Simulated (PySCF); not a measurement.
Field gradients from PBE0/pcSseg-1 densities (PySCF, non-relativistic) at GFN2-xTB geometries, isolated species, one conformer each; χzz is the principal value of largest magnitude, with Q(14N) = 0.02044 b, Q(17O) = −0.0256 b, Q(35Cl) = −0.0817 b. Where η is near 1, a small change in the tensor can flip the sign of χzz. GFN2-xTB bond lengths can be off by several hundredths of an ångström, more for odd bonds, and the gradients follow them. A larger basis could move these couplings by a tenth or more.

Q: These 14N couplings (χzz in MHz, η) are listed in rising order: (-5.129, 0.49); (-4.869, 0.01); (-4.460, 0.13); (3.072, 0.63). Assign them to: the nitrile nitrogen of `CO[C@@]1(C#N)CCO1`; N5 (pyridine-type nitrogen) in `[CH3:1][c:2]1[p:3][cH:4][n:5][n:6]1[CH3:7]`; the nitrogen bonded to P and H of `CCC[P@@](C)(=N)C(F)(F)F`; N5 (nitrogen bonded to P and 2 H) in `[CH3:1][N:2]([CH3:3])[P:4]([NH2:5])[N:6]([CH3:7])[CH3:8]`.

A: -5.129 MHz, η 0.49: N5 (pyridine-type nitrogen) in `[CH3:1][c:2]1[p:3][cH:4][n:5][n:6]1[CH3:7]`; -4.869 MHz, η 0.01: the nitrile nitrogen of `CO[C@@]1(C#N)CCO1`; -4.460 MHz, η 0.13: N5 (nitrogen bonded to P and 2 H) in `[CH3:1][N:2]([CH3:3])[P:4]([NH2:5])[N:6]([CH3:7])[CH3:8]`; 3.072 MHz, η 0.63: the nitrogen bonded to P and H of `CCC[P@@](C)(=N)C(F)(F)F`.

Q: These 17O couplings (χzz in MHz, η) are listed in rising order: (-11.61, 0.75); (-10.80, 0.84); (9.076, 0.32); (9.517, 0.46); (12.19, 0.90). Assign them to: O2 (ether oxygen) in `[CH3:1][O:2][C:3]1=[C:4]([NH:5][CH:6]=[O:7])[CH2:8]1`; O5 (carbonyl oxygen) in `[CH3:1][CH2:2][C@@H:3]([C:4](=[O:5])[Cl:6])[C@H:7]([CH3:8])[O:9][CH3:10]`; the carbonyl oxygen of `C=C[C@@H]1C[C@@]1(C)C(=O)Cl`; O3 (cyclic ether oxygen) in `[CH3:1][C@@H:2]1[O:3][CH2:4][O:5][C@H:6]1[C:7]#[N:8]`; the phenol-type oxygen of `C#Cc1cc(O)ccc1Cl`.

A: -11.61 MHz, η 0.75: O2 (ether oxygen) in `[CH3:1][O:2][C:3]1=[C:4]([NH:5][CH:6]=[O:7])[CH2:8]1`; -10.80 MHz, η 0.84: the phenol-type oxygen of `C#Cc1cc(O)ccc1Cl`; 9.076 MHz, η 0.32: the carbonyl oxygen of `C=C[C@@H]1C[C@@]1(C)C(=O)Cl`; 9.517 MHz, η 0.46: O5 (carbonyl oxygen) in `[CH3:1][CH2:2][C@@H:3]([C:4](=[O:5])[Cl:6])[C@H:7]([CH3:8])[O:9][CH3:10]`; 12.19 MHz, η 0.90: O3 (cyclic ether oxygen) in `[CH3:1][C@@H:2]1[O:3][CH2:4][O:5][C@H:6]1[C:7]#[N:8]`.

Q: These 35Cl couplings (χzz in MHz, η) are listed in rising order: (-76.84, 0.10); (-60.46, 0.31); (-42.42, 0.01). Assign them to: the chlorine bonded to C of `CC[C@@H](OC)[C@@H](C)C(=O)Cl`; the aryl chlorine of `C#Cc1cc(O)ccc1Cl`; the silicon-bound chlorine of `[SiH3][Si]([SiH3])([SiH3])[SiH2]Cl`.

A: -76.84 MHz, η 0.10: the aryl chlorine of `C#Cc1cc(O)ccc1Cl`; -60.46 MHz, η 0.31: the chlorine bonded to C of `CC[C@@H](OC)[C@@H](C)C(=O)Cl`; -42.42 MHz, η 0.01: the silicon-bound chlorine of `[SiH3][Si]([SiH3])([SiH3])[SiH2]Cl`.

All sites together:

| nucleus | site | Vzz (au) | η | χzz (MHz) |
| --- | --- | --- | --- | --- |
| 14N | the nitrile nitrogen of CO[C@@]1(C#N)CCO1 | -1.014 | 0.01 | -4.869 |
| 14N | N5 (pyridine-type nitrogen) in [CH3:1][c:2]1[p:3][cH:4][n:5][n:6]1[CH3:7] | -1.068 | 0.49 | -5.129 |
| 14N | the nitrogen bonded to P and H of CCC[P@@](C)(=N)C(F)(F)F | 0.640 | 0.63 | 3.072 |
| 14N | N5 (nitrogen bonded to P and 2 H) in [CH3:1][N:2]([CH3:3])[P:4]([NH2:5])[N:6]([CH3:7])[CH3:8] | -0.929 | 0.13 | -4.460 |
| 17O | O2 (ether oxygen) in [CH3:1][O:2][C:3]1=[C:4]([NH:5][CH:6]=[O:7])[CH2:8]1 | 1.930 | 0.75 | -11.61 |
| 17O | O5 (carbonyl oxygen) in [CH3:1][CH2:2][C@@H:3]([C:4](=[O:5])[Cl:6])[C@H:7]([CH3:8])[O:9][CH3:10] | -1.582 | 0.46 | 9.517 |
| 17O | the carbonyl oxygen of C=C[C@@H]1C[C@@]1(C)C(=O)Cl | -1.509 | 0.32 | 9.076 |
| 17O | O3 (cyclic ether oxygen) in [CH3:1][C@@H:2]1[O:3][CH2:4][O:5][C@H:6]1[C:7]#[N:8] | -2.027 | 0.90 | 12.19 |
| 17O | the phenol-type oxygen of C#Cc1cc(O)ccc1Cl | 1.796 | 0.84 | -10.80 |
| 35Cl | the chlorine bonded to C of CC[C@@H](OC)[C@@H](C)C(=O)Cl | 3.149 | 0.31 | -60.46 |
| 35Cl | the aryl chlorine of C#Cc1cc(O)ccc1Cl | 4.003 | 0.10 | -76.84 |
| 35Cl | the silicon-bound chlorine of [SiH3][Si]([SiH3])([SiH3])[SiH2]Cl | 2.210 | 0.01 | -42.42 |

Timing: 11 timed runs behind this (PBE0/pcSseg-1 NMR shielding; inputs of 14 to 23 atoms) needed 16 s to 2.3 min of wall time each (median 36 s), on one thread of various Arm Neoverse and Intel Xeon processors (where recorded). Some hosts were shared with other jobs.
